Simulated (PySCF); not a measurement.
Job file and geometry (Å, from PBE0-D3(BJ)/def2-SVP) of an NMR shielding run on `[GeH3][CH]([GeH3])C1CC1`, C$_{4}$H$_{12}$Ge$_{2}$, GIAO PBE0/pcSseg-1 NMR shielding, non-relativistic, gas phase (PySCF); density fitting, a coarse starting grid and PySCF grid level 2 are the driver's defaults:

```
$ OMP_NUM_THREADS=1 python probes_run.py task.json out

{"job": {"kind": "nmr", "xc": "PBE0", "basis": "pcSseg-1"}, "charge": 0, "multiplicity": 1}
Ge    -0.971969     2.092773    -0.288206
C     -0.385351     0.229935    -0.054002
Ge    -1.812776    -0.911702     0.672602
C      0.861500     0.152920     0.800438
C      1.821585    -0.994162     0.658344
C      2.220749     0.378950     0.202063
H     -1.363520     2.685348     1.080373
H     -2.191263     2.161794    -1.229064
H      0.176146     2.931600    -0.884040
H     -0.167756    -0.154433    -1.065857
H     -2.208903    -0.410499     2.075945
H     -1.310194    -2.364971     0.786911
H     -3.055333    -0.876649    -0.239019
H      0.729788     0.530422     1.821948
H      1.599195    -1.742432    -0.108333
H      2.287016    -1.403162     1.558970
H      2.964791     0.928626     0.784523
H      2.270552     0.564572    -0.875102
```

**Question.** What does the program print?

**Answer.** 
```
coarse grid: 65216 points
cycle   1  E = -4312.3232030351  dE = -8.965e-01  |g| = 1.210e+00  |ddm| = 3.904e+00
cycle   2  E = -4312.2744114236  dE =  4.879e-02  |g| = 1.220e+00  |ddm| = 1.192e+00
cycle   3  E = -4312.4195964706  dE = -1.452e-01  |g| = 1.451e-01  |ddm| = 8.218e-01
cycle   4  E = -4312.4231055593  dE = -3.509e-03  |g| = 6.731e-02  |ddm| = 1.953e-01
cycle   5  E = -4312.4242210903  dE = -1.116e-03  |g| = 7.868e-03  |ddm| = 7.434e-02
cycle   6  E = -4312.4242357700  dE = -1.468e-05  |g| = 2.468e-03  |ddm| = 1.128e-02
cycle   7  E = -4312.4242372435  dE = -1.474e-06  |g| = 5.467e-04  |ddm| = 2.654e-03
final grid: 135376 points
cycle   8  E = -4312.4242477234  dE = -1.065e-07  |g| = 6.361e-04  |ddm| = 2.721e-03
cycle   9  E = -4312.4242476896  dE =  3.388e-08  |g| = 8.089e-04  |ddm| = 1.065e-03
cycle  10  E = -4312.4242478003  dE = -1.108e-07  |g| = 4.434e-05  |ddm| = 5.507e-04
cycle  11  E = -4312.4242478009  dE = -5.330e-10  |g| = 2.007e-05  |ddm| = 7.811e-05
converged SCF energy = -4312.4242478009

GIAO shielding tensors (ppm)
atom      isotropic    diamagn.    paramagn.     s11        s22        s33       span
  0 Ge    1541.736    2755.851   -1214.115   1461.255   1492.718   1671.234    209.979
  1 C      171.240     250.888     -79.648    150.926    165.724    197.070     46.144
  2 Ge    1542.209    2756.125   -1213.916   1461.965   1493.402   1671.259    209.295
  3 C      170.804     248.740     -77.936    143.477    155.135    213.800     70.323
  4 C      173.690     252.920     -79.229    140.333    172.196    208.541     68.207
  5 C      173.561     253.877     -80.316    140.239    172.117    208.327     68.087
  6 H       27.433      29.114      -1.681     21.186     23.332     37.783     16.597
  7 H       27.326      28.759      -1.432     20.344     22.888     38.747     18.402
  8 H       27.158      28.772      -1.614     20.076     23.320     38.077     18.001
  9 H       31.713      33.575      -1.863     28.441     29.825     36.872      8.431
 10 H       27.437      29.327      -1.890     21.221     23.300     37.790     16.569
 11 H       27.162      29.019      -1.857     20.068     23.354     38.064     17.996
 12 H       27.332      28.961      -1.629     20.332     22.910     38.754     18.422
 13 H       30.820      32.690      -1.870     23.920     29.433     39.108     15.187
 14 H       31.165      31.815      -0.650     26.176     29.000     38.319     12.143
 15 H       30.626      30.371       0.255     25.135     25.743     41.001     15.865
 16 H       30.620      30.427       0.193     25.125     25.732     41.003     15.877
 17 H       31.164      31.918      -0.754     26.165     28.981     38.347     12.182
```

**Question.** Turn these shieldings into chemical shifts. References, each an isolated molecule treated in the same way: ⁷³Ge (σ = 1330.28 ppm) against GeMe4; TMS for ¹³C (σ = 184.41 ppm), ¹H (σ = 31.27 ppm).

**Answer.** Averaging equivalent atoms: Ge 0/2: -212; C 3: 13.6; C 1: 13.2; C 4/5: 10.8; H 6/7/8/10/11/12: 3.96; H 15/16: 0.64; H 13: 0.45; H 14/17: 0.10; H 9: -0.45 ppm. 

Relativistic effects, spin–orbit coupling among them, are left out; they matter for Ge and for the light atoms bonded to it.

Size and cost of the density-fitted run: 210 basis functions, 39 s wall time on 1 thread of an Arm Neoverse V1, shared host; peak memory 1.2 GiB.
